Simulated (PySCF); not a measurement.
Species: C6H11PSe.
Z-matrix (Å and degrees, PBE0-D3(BJ)/def2-SVP geometry), rows numbered from 1:
```
C 
C   1  1.4921
C   2  1.3485  1  125.94
C   3  1.4887  2  129.54  1     1.13
P   3  1.8193  2  110.49  1  -179.35
Se  5  2.0930  3  118.87  2  -137.89
C   5  1.8359  3   93.29  2   -10.92
C   2  1.5129  1  117.41  3  -178.10
H   1  1.1029  2  110.40  3  -120.28
H   1  1.0972  2  112.84  3     1.18
H   1  1.1031  2  110.41  3   122.26
H   4  1.0985  3  112.30  2    11.15
H   4  1.1019  3  109.75  2   132.21
H   4  1.1032  3  111.14  2  -110.06
H   5  1.4284  3  104.02  2    94.49
H   7  1.0985  5  111.80  3   144.23
H   7  1.1008  5  104.78  3   -99.00
H   8  1.1055  2  108.75  1    72.99
H   8  1.1029  2  110.60  1   -42.61
```

Level: PBE0/pcSseg-1 in PySCF, non-relativistic, on one gas-phase PBE0-D3(BJ)/def2-SVP geometry that isn't relaxed in the solvent. The solvent is an IEF-PCM continuum (Bondi radii, 1.10 Å for H, scaled by 1.2). Only the electrostatic response of the medium enters. Spin–orbit coupling is left out although an atom past zinc is present.

Gas phase at PBE0/pcSseg-1: HOMO -5.94 eV, LUMO -0.50 eV, dipole 5.46 D.

Task: What does the continuum do to the energy, the frontier levels and the dipole at PBE0/pcSseg-1 in benzene and methanol?

Result: 
```tsv
solvent	ε	E(solvent) − E(gas) (kJ/mol)	polarisation term (kJ/mol)	distortion of the solute (kJ/mol)	HOMO (eV)	LUMO (eV)	dipole (D)
benzene	2.271	-15.84	-17.91	2.07	-6.13	-0.38	6.54
methanol	32.61	-35.33	-46.12	10.79	-6.42	-0.29	7.93
```

The first energy column is the sum of the next two and covers electrostatics alone. From benzene to methanol the lowering changes by a factor 2.23, Onsager's factor (ε − 1)/(2ε + 1) by 2.08 and ε itself by 14.4.

Task: Which radius a makes the point-dipole formula ΔE = −[(ε − 1)/(2ε + 1)]·μ²/a³ give the value in methanol, with the gas-phase dipole?

Result: μ = 2.149 au and |ΔE| = 0.01345 Eh give a = 2.90 Å; the farthest nucleus lies 3.65 Å from the centroid of the nuclei, so such a sphere wouldn't even hold the nuclei. The formula assumes a rigid point dipole at the centre of a sphere.

Task: Which Hirshfeld charges (PBE0/pcSseg-1) respond most in benzene (means over atoms taken as equivalent)?

Result: 
```csv
atoms,environment,gas (e),solvent (e),change
Se6,selenium bonded to P,-0.323,-0.368,-0.045
H15,P–H hydrogen,-0.004,+0.004,+0.008
P5,"phosphorus bonded to 2 C, Se and H",+0.284,+0.291,+0.007
H16,methylene hydrogen,+0.053,+0.057,+0.004
H18,methylene hydrogen,+0.044,+0.049,+0.005
H19,methylene hydrogen,+0.047,+0.051,+0.004
```

Task: Which Mayer bond orders change most in benzene?

Result: 
```json
{"bond": "P5–Se6", "length (Å)": "2.093", "gas": "1.595", "solvent": "1.533", "change": "-0.062"}
{"bond": "C3–P5", "length (Å)": "1.819", "gas": "0.873", "solvent": "0.884", "change": "+0.011"}
{"bond": "P5–C7", "length (Å)": "1.836", "gas": "0.903", "solvent": "0.914", "change": "+0.011"}
{"bond": "C1–C2", "length (Å)": "1.492", "gas": "1.107", "solvent": "1.110", "change": "+0.003"}
{"bond": "C3–C4", "length (Å)": "1.489", "gas": "1.110", "solvent": "1.107", "change": "-0.003"}
{"bond": "P5–H15", "length (Å)": "1.428", "gas": "0.868", "solvent": "0.871", "change": "+0.003"}
{"bond": "C7–H17", "length (Å)": "1.101", "gas": "0.929", "solvent": "0.926", "change": "-0.003"}
{"bond": "C8–H18", "length (Å)": "1.106", "gas": "0.924", "solvent": "0.921", "change": "-0.003"}
```

Cost: 3 timed runs behind this (PBE0/pcSseg-1 NMR shielding; inputs of 19 atoms) took 74 to 92 s of wall time each, on one thread of Arm Neoverse N1. The hosts were shared, so the times are rough.
